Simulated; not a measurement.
Values are calculated unless marked as measured or tabulated.
Task: Coulomb parameter of the 4f shell of neutral praseodymium in the model configuration [Xe] 4f1 6s2 6p2, as a second difference U = [E(n + 0.5) + E(n - 0.5) - 2 E(n)] / (0.5)^2 with all orbitals relaxed. "Bare": the charge of the atom changes with n. "Screened": the 6p shell takes up the change at fixed total charge, which measures U(4f,4f) + U(6p,6p) - 2 U(4f,6p). Code: a radial shooting solver on a logarithmic mesh with Libxc functionals. Model: scalar-relativistic Kohn-Sham, SCAN, spin-unpolarised, spherical densities, finite nucleus; meta-GGA in the generalised Kohn-Sham scheme; Fermi nuclear charge, rms radius 4.8919 fm. Estimate both.

Result: U(bare) = 15.381 eV, U(screened by 6p) = 9.550 eV, against the Slater integral F0(4f,4f) = 26.520 eV with frozen orbitals. The step up makes a negative ion, whose loosely bound charge lowers the bare value.

Timing: 5 timed runs behind this took 0.14 to 0.17 s of wall time each (median 0.14 s), on one thread (processor not recorded).
